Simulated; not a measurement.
Reactions of `C=C(C)[SiH2]F`.

Program: an electronic-structure code. Geometries: PBE0-D4/def2-TZVP. ΔE: electronic, gas phase. CCSD(T)/CBS is the MP2 limit (def2-TZVPP, def2-QZVPP) plus CCSD(T) − MP2 in def2-TZVPP, frozen cores. This one scheme is used for every species. Functionals use def2-TZVPP. B3LYP here is the variant with VWN-RPA as its local correlation; programs differ in this. Each species was taken in one conformer, which may not be the lowest.

| reaction | HF/CBS(def2) (eV) | B3LYP-D4 (eV) | B2PLYP (eV) | ωB97X-V (eV) |
| --- | --- | --- | --- | --- |
| `C=C(C)[SiH2]F` + `CCC` → `C=C(C)CCC` + `F[SiH3]` | 0.34 | 0.36 | 0.36 | 0.33 |
| `C=C(C)[SiH2]F` + `CC(=O)O` → `O=C(O)C[SiH2]F` + `C=CC` | 0.02 | 0.05 | 0.03 | 0.01 |
| `C=C(C)[SiH2]F` + `N[Si](O)(O)F` → `O[Si](O)(F)N[SiH2]F` + `C=CC` | -0.90 | -0.79 | -0.79 | -0.77 |
| `C=C(C)[SiH2]F` + H–F → `F[SiH2]F` + `C=CC` | -1.85 | -1.55 | -1.63 | -1.55 |
| `C=C(C)[SiH2]F` + SiH₄ → `C=C(C)[SiH2][SiH3]` + H–F | 1.78 | 1.40 | 1.50 | 1.41 |
| `C=C(C)[SiH2]F` → `CC(C)[Si]F` | 1.00 | 0.72 | 0.76 | 0.70 |

Problem. Give the CCSD(T)/CBS values in the same order. (An estimate is asked.)

Solution. Computed: 0.32, 0.02, -0.78, -1.52, 1.36, 0.72 eV.

Largest T1 diagnostic: 0.015, for `CC(=O)O`.

Wall times of runs on species here: PBE0-D4/def2-TZVP vibrational analysis (10 runs), 1.2 s to 4.9 min each. They ran on 2 to 4 threads of Arm Neoverse V2 or Intel Xeon 6975P-C (where recorded). Some shared hosts; development build.
